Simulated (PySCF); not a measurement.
NICS in rings of unrelated molecules.

NICS = −σ at a ghost point: NICS(0) at the centroid of the ring atoms, NICS(1) 1 Å to either side along the normal of their mean plane, zz for the tensor component along that normal. Level: GIAO PBE0/pcSseg-1 (PySCF, non-relativistic, gas phase) on the GFN2-xTB geometries, one conformer each. Atom numbers follow the mapped SMILES.

Question: Order these rings by mean NICS(1)zz, lowest (most negative) first (ppm).
A. ring C3–O4–C5–C6–P7 in `[N:1]#[C:2][c:3]1[o:4][cH:5][cH:6][p:7]1`
B. ring C3–C4–N6–Si7–C8 in `[CH:1]#[C:2][C@@H:3]1[C:4](=[O:5])[NH:6][SiH2:7][C@@H:8]1[CH3:9]`
C. ring C1–C2–Si3–C4–C5–O6 in `[CH2:1]1[CH2:2][SiH2:3][CH2:4][CH2:5][O:6]1`
D. ring N2–C3–N4–N5–C6 in `[CH3:1][n:2]1[cH:3][n:4][n:5][c:6]1[Cl:7]`
E. ring C5–C6–C7 in `[CH3:1][P@@H+:2]([CH2:3][SiH3:4])[CH:5]1[CH2:6][CH2:7]1` (charge +1)
F. ring C3–C4–C5–C8–Si9 in `[N:1]#[C:2][C@@H:3]1[CH2:4][C@H:5]([CH:6]=[O:7])[CH2:8][SiH2:9]1`
G. ring C3–C4–C5–C6–O7–C8–C10 in `[F:1][SiH2:2][C@@H:3]1[CH2:4][CH2:5][CH2:6][O:7][C@@H:8]([F:9])[CH2:10]1`

Answer: D (-28.5), A (-26.8), E (-22.9), F (-6.0), B (-2.4), G (2.0), C (3.4).

```csv
SMILES,ring,NICS(0),NICS(1),NICS(1)zz,HOMA,rms pucker (Å),ring atoms with four or more neighbours
Cn1cnnc1Cl,5-membered ring with 3 N; formal bonds all aromatic,-11.6,-11.0,-28.5,0.89,0.00,0
N#Cc1occp1,5-membered ring with O and P; formal bonds all aromatic,-12.4,-11.4,-26.8,0.49,0.00,0
C[P@@H+](C[SiH3])C1CC1,3-membered carbocycle; formal bonds all single,-44.4,-8.7,-22.9,–,0.00,3
N#C[C@@H]1C[C@H](C=O)C[SiH2]1,5-membered ring with Si; formal bonds all single,-5.7,-4.2,-6.0,–,0.21,5
C#C[C@@H]1C(=O)N[SiH2][C@@H]1C,5-membered ring with N and Si; formal bonds all single,-4.6,-3.2,-2.4,–,0.15,3
F[SiH2][C@@H]1CCCO[C@@H](F)C1,7-membered ring with O; formal bonds all single,-2.2,-1.9,2.0,–,0.32,6
C1C[SiH2]CCO1,6-membered ring with O and Si; formal bonds all single,-1.7,-1.6,3.4,–,0.24,5
```

NICS(0) gives another order. The isotropic NICS(1) gives another order. HOMA uses Krygowski's 1993 parameters; it is left out where a ring has a four-coordinate atom, a triple bond, no multiple bond or a kind of bond without parameters. NICS(1) and NICS(1)zz are means over the two faces.

Timing: 7 timed runs behind this (PBE0/pcSseg-1 NMR shielding; inputs of 9 to 22 atoms) took 12 s to 3 min of wall time each (median 35 s), on one thread of various Arm Neoverse and Intel Xeon processors (where recorded). Some machines were shared with other jobs.
